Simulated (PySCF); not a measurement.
Precursor series Ti CH3-Br. All species are isolated molecules in the gas phase. One relaxed conformer stands for each flexible species; it need not be the lowest.

All values below come from PBE-D3(BJ)/def2-TZVP // PBE-D3(BJ)/def2-SVP (PySCF). 

```csv
species,charge on the central atom (meta-Löwdin) (e)
0 of 4 CH3 replaced by Br ([Ti(CH3)4]),1.21
1 of 4 CH3 replaced by Br ([Ti(CH3)3(Br)]),1.17
2 of 4 CH3 replaced by Br ([Ti(CH3)2(Br)2]),1.11
3 of 4 CH3 replaced by Br ([Ti(CH3)(Br)3]),?
4 of 4 CH3 replaced by Br ([Ti(Br)4]),0.96
```

Problem. Complete the blanks.

Solution. 
- 3 of 4 CH3 replaced by Br ([Ti(CH3)(Br)3]), charge on the central atom (meta-Löwdin) (e): 1.03
